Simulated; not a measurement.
`CC1COC(=O)O1` + `[SH][Zn][Cl]` → `C[S][Zn][Cl]` + ethylene carbonate at 400 K and 1 bar (substitution at a C–C bond).

Gas-phase electronic energies from the program, PBE0-D4/def2-TZVP geometries. CCSD(T)/CBS is the MP2 limit (def2-TZVPP, def2-QZVPP) plus CCSD(T) − MP2 in def2-TZVPP, frozen cores. Scalar relativity is left out up to krypton. Each species was taken in one conformer, which may not be the lowest.

| species | CCSD(T)/CBS energy (Eh) | H − E (kJ/mol) | S (J/(mol·K)) |
| --- | --- | --- | --- |
| `CC1COC(=O)O1` | -381.34766 | 301.9 | 363.6 |
| `[SH][Zn][Cl]` | -2636.62673 | 48.8 | 326.2 |
| `C[S][Zn][Cl]` | -2675.87800 | 134.3 | 376.1 |
| `O=C1OCCO1` | -342.07891 | 222.6 | 321.0 |

H − E and S are ideal-gas, rigid-rotor, harmonic terms from PBE0-D4/def2-TZVP, for one conformer and one mirror image of each species. 1 Eh = 2625.50 kJ/mol, R = 8.31446 J/(mol·K).

Problem. By hand: ΔE, ΔH, ΔS and ΔG.

Solution. ΔE = (-2675.87800) + (-342.07891) − (-381.34766) − (-2636.62673) = 0.01748 Eh = 45.9 kJ/mol. Δ(H − E) = 134.3 + 222.6 − 301.9 − 48.8 = 6.2, so ΔH = 52.1 kJ/mol. ΔS = 376.1 + 321.0 − 363.6 − 326.2 = 7.3 J/(mol·K). ΔG = 52.1 − 400 × (7.3)/1000 = 49.2 kJ/mol.

Problem. By hand: the equilibrium constant, and the temperature at which ΔG would vanish if ΔH and ΔS stayed fixed.

Solution. log₁₀ K = −ΔG/(RT ln 10) = -6.4. ΔG = 0 at ΔH/ΔS = 7137 K, far beyond where these terms or the molecules hold.

The number of gas molecules stays the same, so ΔS is small and ΔH decides. A doubt of 5 kJ/mol in ΔE shifts log₁₀ K by 0.7 here. Other conformers and mirror images would add mixing entropy, several J/(mol·K) or more a flexible species. These are equilibria of isolated gas molecules and say nothing of rates. Largest T1 diagnostic: 0.014 (customary marks: 0.02 for closed shells, 0.045 for open ones).

Wall times of runs on species here (4 to 13 atoms): PBE0-D4/def2-TZVPP single point (4 runs), 1.2 to 6.5 s each on 2 to 4 threads, plus one NVIDIA H100 GPU for one of the runs; CCSD(T)/def2-TZVPP single point (2 runs), 11 s to 3.2 min each on 2 to 4 threads, plus one NVIDIA H100 GPU for one of the runs. They ran on various AMD EPYC, Arm Neoverse and Intel Xeon processors. The hosts and some GPUs were shared, so the times are rough. The program was a development build.
